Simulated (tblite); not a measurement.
Method: GFN2-xTB as coded in tblite; computed harmonic values from a numerical Hessian at the method's own geometry, unscaled. Against measured fundamentals such values can be off by several per cent, at times by over 20. Modes of hydrogen on silicon can be 10 to 20 % off. One conformer each. Thermal functions are those of the rigid rotor and harmonic oscillator, without mixing of conformers.

Question: Order these by their zero-point energy, highest first (kcal/mol).
A. `FB(F)C1=CSC=C1`
B. `C/C=C/[SiH2]NC`
C. `O=[N+]([O-])C1=CC=C(F)C=C1`
D. `C/C(=C\F)C(=O)Cl`
E. `C=CCP(C)C=C`
F. `C=C/C=C\[SiH2]OC`

Answer: E (92.8), B (86.9), F (82.5), C (57.6), D (44.7), A (40.4).

```
                 SMILES  atoms  mass (u)  symmetry number  modes under 300 cm⁻¹  ZPE (kcal/mol)  S translation (cal/(mol K))  S rotation  S vibration     S    Cp
            C=CCP(C)C=C     18    114.06                1                     8            92.8                         38.2        27.3         18.3  83.7  27.3
         C/C=C/[SiH2]NC     17    101.07                1                     8            86.9                         37.8        26.8         17.8  82.5  26.6
       C=C/C=C\[SiH2]OC     17    114.05                1                     8            82.5                         38.2        27.4         19.9  85.5  27.4
O=[N+]([O-])c1ccc(F)cc1     14    141.02                2                     4            57.6                         38.8        26.8         11.8  77.4  22.7
       C/C(=C\F)C(=O)Cl     11    121.99                1                     5            44.7                         38.4        27.2         12.1  77.6  21.8
           FB(F)c1ccsc1     11    132.00                1                     3            40.4                         38.6        27.7         10.8  77.1  20.7
```

Entropies and Cp are for 200 K and 1 bar.

Time and hardware: 4 of the runs behind this (GFN2-xTB harmonic vibrations; inputs of 11 to 17 atoms) needed 0.31 to 0.95 s of wall time each, on one thread of various Arm Neoverse and Intel Xeon processors. The hosts were shared with other jobs, which can slow a run.
